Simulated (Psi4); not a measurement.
hafnium atom (Hf), triplet (typed; the unrestricted solution is spin-contaminated) (core potentials on Hf).

The Psi4 input:
```
memory 2 GB

molecule {
0 3
Hf    0.00000000    0.00000000    0.00000000
}

set {
  basis def2-svp
  reference uks
}

energy('r2scan')
print_variables()
```

Question: What does this run give for the dipole moment, <S^2>, total energy, number of basis functions?

Answer: 
| Property | Result |
|---|---|
| dipole moment | 0.00 D |
| <S^2> | 2.488 |
| total energy | -95.702042 Ry |
| number of basis functions | 32 |

These values belong to the state on which the SCF converged, which isn't shown to be the lowest.
